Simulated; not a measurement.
Input (RPA@PBE/def2-QZVPP):

Input:
```yaml
crystal:
  periodic: [false, false, false]
  atoms:
    - {symbol: Te, position_ang: [-0.00000000, -0.00000000, -0.55241785]}
    - {symbol: Cl, position_ang: [0.00000000, 0.00000000, 1.68974872]}
basis:
  gaussian:
    orbitals: def2-QZVPP.json
hamiltonian:
  xc: pbe
total_charge: 1
magnetization: {spin_polarized: false}
correlation: {method: rpa, electrons: outside_noble_gas}
```

From its output:

```
936 factors; integrals over basis functions are off by at most 5.8e-4 eV
mean field: 0.68 GiB planned
mean field evaluation 1: about -19795.8924 eV, gradient 4.7e1 eV
mean field evaluation 2: about -19795.8900 eV, gradient 4.7e1 eV
mean field evaluation 4: about -19801.0333 eV, gradient 1.9e1 eV
mean field evaluation 8: about -19801.8230 eV, gradient 7.2e0 eV
mean field evaluation 16: about -19801.9251 eV, gradient 5.4e-5 eV
mean field evaluation 32: about -19801.5518 eV, gradient 1.3e1 eV
mean field -19801.92512536 eV, -727.7073261299 hartree, gradient 6.3e-6 eV, S^2 0.000000; 2 other end points of the search recorded, 0 dependent functions left out; unrestricted orbitals would lower it
mean field evaluation 64: about -19759.8505 eV, gradient 4.6e1 eV
unrestricted determinant -19761.98341930 eV, -726.2394955057 hartree, S^2 1.0306
14 core orbitals not correlated
reference -19759.66811804 eV, -726.1544097540 hartree; 6, 6 occupied and 132, 132 virtual orbitals, 936 factors
Unfinished report: …
Error: the energy between an occupied orbital and the lowest state that it is excited into in its spin channel is -0.7537 eV and must be positive: a state without a gap has no random-phase energy
```

The program stopped with an error.
